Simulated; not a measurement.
Species: the seaborgium ion Sg1.75+. Configuration: [Rn] 5f14 6d3.25 7s1 (fractional occupations, a model configuration).

Calculated with a radial shooting solver on a logarithmic mesh with Libxc functionals: scalar-relativistic Kohn-Sham, LDA (Slater exchange, Perdew-Wang correlation), spin-unpolarised, spherical densities, finite nucleus; Fermi nuclear charge, rms radius 5.97 fm (estimated from 0.836 A^(1/3) + 0.57 fm).

Energy parts (eV):
part                       energy
total                 -1100279.09
kinetic                1393288.70
electron-nucleus      -2875044.05
Hartree                 397662.78
exchange-correlation    -16186.52

Orbitals (lengths in bohr, moments of r in powers of bohr):
orbital	occ.	eigenvalue (eV)	<r^2>	<r^4>
1s	2	-165597.7	0.0001704	8.816e-08
2s	2	-32837.48	0.002495	0.00001115
2p	6	-25612.92	0.002456	0.00001217
3s	2	-8667.473	0.01611	0.0003935
3p	6	-6722.193	0.01855	0.0005385
3d	10	-5395.500	0.01570	0.0004272
4s	2	-2401.222	0.07237	0.007462
4p	6	-1769.926	0.08885	0.01141
4d	10	-1264.714	0.09579	0.01390
4f	14	-773.7742	0.08823	0.01324
5s	2	-594.4792	0.2858	0.1136
5p	6	-387.3582	0.3766	0.2006
5d	10	-208.6618	0.4965	0.3663
6s	2	-106.3458	1.300	2.407
6p	6	-55.9281	2.090	6.478
5f	14	-45.3035	0.8810	1.441
7s	1	-19.9661	8.078	94.78
6d	3.25	-18.0467	5.036	42.70

The highest occupied level is 6d at -18.047 eV. The electron density at the nucleus is 2.33e+07 e/bohr^3 (large components only). Summed over all electrons, <r^2> = 62.91 bohr^2, which gives a Langevin (diamagnetic) susceptibility term of -49.8 x 10^-6 cm^3/mol. The density falls to 0.001 e/bohr^3 at r = 4.14 bohr.

Cost: the calculation behind this took 0.25 s of wall time on one thread (processor not recorded).
